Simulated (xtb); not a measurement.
xtb input (GFN2-xTB):

```bash
xtb mol.xyz --gfn 2 --sp --chrg 1 --uhf 2
```
mol.xyz:
```
3

Zn    -0.35662410    -0.64163584    -0.28468032
S      0.57711211     1.17392582     0.45907469
H      1.46492907     0.46626226     1.19521433
```

End of the output:

```
         :::::::::::::::::::::::::::::::::::::::::::::::::::::
         ::                     SUMMARY                     ::
         :::::::::::::::::::::::::::::::::::::::::::::::::::::
         :: total energy              -3.744786920568 Eh    ::
         :: gradient norm              0.075597908078 Eh/a0 ::
         :: HOMO-LUMO gap              4.671068722413 eV    ::
         ::.................................................::
         :: SCC energy                -3.756873325891 Eh    ::
         :: -> isotropic ES            0.160380632795 Eh    ::
         :: -> anisotropic ES          0.001360800776 Eh    ::
         :: -> anisotropic XC          0.002935311975 Eh    ::
         :: -> dispersion             -0.001168228811 Eh    ::
         :: repulsion energy           0.012086405323 Eh    ::
         :: add. restraining           0.000000000000 Eh    ::
         :: total charge               1.000000000000 e     ::
         :::::::::::::::::::::::::::::::::::::::::::::::::::::

           -------------------------------------------------
          |                Property Printout                |
           -------------------------------------------------

    * Orbital Energies and Occupations

         #    Occupation            Energy/Eh            Energy/eV
      -------------------------------------------------------------
         1        2.0000           -1.0086499             -27.4468
         2        2.0000           -0.7591572             -20.6577
         3        2.0000           -0.7227560             -19.6672
         4        1.0000           -0.6918284             -18.8256
         5        1.0000           -0.5961958             -16.2233 (HOMO)
         6                         -0.4245372             -11.5522 (LUMO)
         7                         -0.3495276              -9.5111
         8                         -0.3478808              -9.4663
         9                         -0.2854568              -7.7677
        10                         -0.2756936              -7.5020
        11                         -0.2735988              -7.4450
        12                         -0.2626513              -7.1471
        13                          0.0308266               0.8388
        14                          0.2546977               6.9307
      -------------------------------------------------------------
Note: The following floating-point exceptions are signalling: IEEE_DENORMAL
normal termination of xtb
                  HL-Gap            0.1716586 Eh            4.6711 eV
             Fermi-level           -0.6088293 Eh          -16.5671 eV

     #   Z          covCN         q      C6AA      α(0)
     1  30 Zn       0.844     0.373   249.583    36.549
     2  16 S        1.765     0.387   126.233    18.911
     3   1 H        0.921     0.240     0.919     1.499

 Mol. C6AA /au·bohr⁶  :        768.010327
 Mol. C8AA /au·bohr⁸  :      48144.824454
 Mol. α(0) /au        :         56.958852

Wiberg/Mayer (AO) data.
largest (>0.10) Wiberg bond orders for each atom

 ---------------------------------------------------------------------------
     #   Z sym  total        # sym  WBO       # sym  WBO       # sym  WBO
 ---------------------------------------------------------------------------
     1  30 Zn   0.824 --     2 S    0.791
     2  16 S    1.702 --     3 H    0.910     1 Zn   0.791
     3   1 H    0.943 --     2 S    0.910
 ---------------------------------------------------------------------------

Topologies differ in total number of bonds
Writing topology from bond orders to xtbtopo.mol

molecular dipole:
                 x           y           z       tot (Debye)
 q only:        0.834       0.618       0.677
   full:        0.960       0.824       0.777       3.772
molecular quadrupole (traceless):
                xx          xy          yy          xz          yz          zz
 q only:        0.335       2.740       0.596       3.000       2.198      -0.932
  q+dip:        1.022       1.367      -0.899       2.778       1.102      -0.123
   full:        1.335       1.043      -1.710       2.336       0.857       0.375

           -------------------------------------------------
          | TOTAL ENERGY               -3.744786920568 Eh   |
          | GRADIENT NORM               0.075597908078 Eh/α |
          | HOMO-LUMO GAP               4.671068722413 eV   |
           -------------------------------------------------

------------------------------------------------------------------------
------------------------------------------------------------------------
 total:
 SCF:
```
